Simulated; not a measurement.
Reactions of FGeH5SSi (`F[SiH](S)[GeH3]`).

Gas-phase electronic energies from the program, PBE0-D4/def2-TZVP geometries. CCSD(T)/CBS is the MP2 limit (def2-TZVPP, def2-QZVPP) plus CCSD(T) − MP2 in def2-TZVPP, frozen cores. This one scheme is used for every species. Functionals use def2-TZVPP. Open shells (•) are unrestricted, without spin–orbit coupling. def2 core potentials past Kr. For Ge, I outer-core shells are correlated without core-valence functions, which leaves a few kJ/mol of doubt a bond. Scalar relativity is left out up to krypton. One conformer a species, not always the lowest.

```csv
reaction,PBE0-D4 (eV),MP2/CBS(def2) (eV),CCSD(T)/CBS(def2) (eV)
`F[SiH](S)[GeH3]` + HI → `F[SiH](S)I` + GeH₄,-0.72,-0.89,-0.77
`F[SiH](S)[GeH3]` + H₂ → `F[SiH2][GeH3]` + H₂S,0.56,0.63,0.53
`F[SiH](S)[GeH3]` + CH₄ → `C[SiH](F)[GeH3]` + H₂S,0.73,0.75,0.70
`F[SiH](S)[GeH3]` + NH₃ → `N[SiH](F)S` + GeH₄,-0.55,-0.66,-0.62
`F[SiH](S)[GeH3]` + H₂O → `O[SiH](S)[GeH3]` + H–F,0.45,0.44,0.47
`F[SiH](S)[GeH3]` + H₂ → `S[SiH2][GeH3]` + H–F,1.11,1.21,1.17
`F[SiH](S)[GeH3]` → `[SH][GeH3]` + `F[SiH]`,2.64,2.64,2.48
`F[SiH](S)[GeH3]` + HCl → `F[SiH](Cl)[GeH3]` + H₂S,-0.33,-0.37,-0.37
`F[SiH](S)[GeH3]` + `O[SiH3]` → `O[SiH2][SiH](F)S` + GeH₄,0.19,0.29,0.25
`F[SiH](S)[GeH3]` → `[GeH3]`• + `F[SiH]S`•,3.21,3.44,3.41
```

Largest T1 diagnostic: 0.015, for `F[SiH]`.

Wall times of runs on species here (2 to 11 atoms): PBE0-D4/def2-TZVPP single point (23 runs), 0.05 to 8.5 s each; MP2/def2-QZVPP single point (12 runs), 4.3 to 52 s each. They ran on 2 to 4 threads of various AMD EPYC, Arm Neoverse and Intel Xeon processors (where recorded). Some hosts were shared with other jobs. The program was a development build.
